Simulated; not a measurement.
The rhodium ion Rh2+, 43 electrons, occupied as [Kr] 4d7. All-electron calculation, scalar-relativistic Kohn-Sham, PBE, spin-polarised, spherical densities, point nucleus; open shells are filled with parallel spins first (spin-orbit coupling, left out, can overturn this in heavy ions). Program: a radial shooting solver on a logarithmic mesh with Libxc functionals.

Unscreened Slater integrals over Kohn-Sham orbitals (cm^-1). They are taken over the spin-up orbitals. Empty in this configuration: 5s.

integral    value
F0(4d,4d)  138710
F2(4d,4d)   69118
F4(4d,4d)   45085
F0(4d,4p)  156740
F2(4d,4p)   76728
G1(4d,4p)   96001
G3(4d,4p)   58556
F0(4d,4s)  161790
G2(4d,4s)   69782
F0(4d,5s)   89701
G2(4d,5s)   16555
F0(4p,4p)  183660
F2(4p,4p)   96435
F0(4p,4s)  191920
G1(4p,4s)  130230
F0(4p,5s)   93424
G1(4p,5s)  6618.8
F0(4s,4s)  201540
F0(4s,5s)   94357
G0(4s,5s)  4330.9
F0(5s,5s)   74738

Derived for the open shells (J is the average intra-shell exchange parameter used in DFT+U). 4d: Racah B = F2/49 - 5 F4/441 = 899.4 cm^-1, C = 35 F4/441 = 3578 cm^-1, C/B = 3.98, F4/F2 = 0.652, J = (F2 + F4)/14 = 8157 cm^-1.

Run time: the run behind this took 0.31 s of wall time on one thread (processor not recorded).
